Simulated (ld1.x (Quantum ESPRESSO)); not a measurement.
## Pseudopotential generation for neptunium: TM, PBE, scalar-relativistic.

Input for ld1.x (Quantum ESPRESSO) 7.5:

```
&input
   title='Np', zed=93., rel=1, dft='PBE', iswitch=3,
   config='[Rn] 5f4 6d1 7s1.75 7p0',
   nld=4, rlderiv=3.65, eminld=-6.0, emaxld=5.0, deld=0.02
 /
 &inputp
   pseudotype=2, tm=.true., lloc=2,
   nlcc=.false.,
   file_pseudopw='Np.UPF', file_wfcaegen='ae.wfc', file_wfcncgen='nc.wfc', file_beta='beta', file_chi='chi'
 /
4
6S  1  0   2.00   0.00  2.65  2.65  0.0
6P  2  1   6.00   0.00  1.80  1.80  0.0
5F  4  3   4.00   0.00  1.55  1.55  0.0
6D  3  2   1.00   0.00  3.35  3.35  0.0
 &test
   configts(1)='5f4 6s2 6p6 6d1 7s1.75 7p0'
 /
```

Command:

```bash
ld1.x < Np.in > Np.out
```

The program printed (shortened: banner, matrices, multipoles, cross overlaps and the repeated all-electron block are left out):

```
[... start of the log left out ...]

     Computing logarithmic derivative in   3.66442
     Computing the partial wave expansion
     R is outside the sphere for l=    0 j= 0.00
     R is outside the sphere for l=    1 j= 0.00
       no projector for channel:   2
     R is outside the sphere for l=    3 j= 0.00

     ---------------------- Testing the pseudopotential ----------------------

     Np
     scalar relativistic calculation

     atomic number is 93.00   valence charge is 15.00
     dft =PBE   lsd =0 sic =0 latt =0  beta=0.20 tr2=1.0E-14
     mesh =1293 r(mesh) = 101.23054 xmin = -7.00 dx = 0.01250

     n l     nl             e AE (Ry)        e PS (Ry)    De AE-PS (Ry)
     4 3     5F   1( 4.00)       -0.41918       -0.12575       -0.29343  !
     1 0     6S   1( 2.00)       -3.77734       -3.85521        0.07786  !
     2 1     6P   1( 6.00)       -1.86921       -1.35048       -0.51874  !
     3 2     6D   1( 1.00)       -0.26336       -0.00000       -0.26336  !
     2 0     7S   1( 1.75)       -0.40618       -0.20593       -0.20025  !
     3 1     7P   1( 0.00)       -0.15608       -0.15608        0.00000

     eps = 9.8E-03  iter =201

     Etot =  -57534.566462 Ry,  -28767.283231 Ha, -782797.655253 eV
     Etotps =   -16.848587 Ry,      -8.424294 Ha,    -229.236707 eV

     Ekin =      -6.215922 Ry,      -3.107961 Ha,     -84.571926 eV
     Encl =     -10.581219 Ry,      -5.290609 Ha,    -143.964818 eV
     Ehrt =       0.263335 Ry,       0.131668 Ha,       3.582862 eV
     Ecxc =      -0.314782 Ry,      -0.157391 Ha,      -4.282824 eV

     ---------------------- End of pseudopotential test ----------------------
```

The run took about 2.9 s on one core of a shared server CPU.
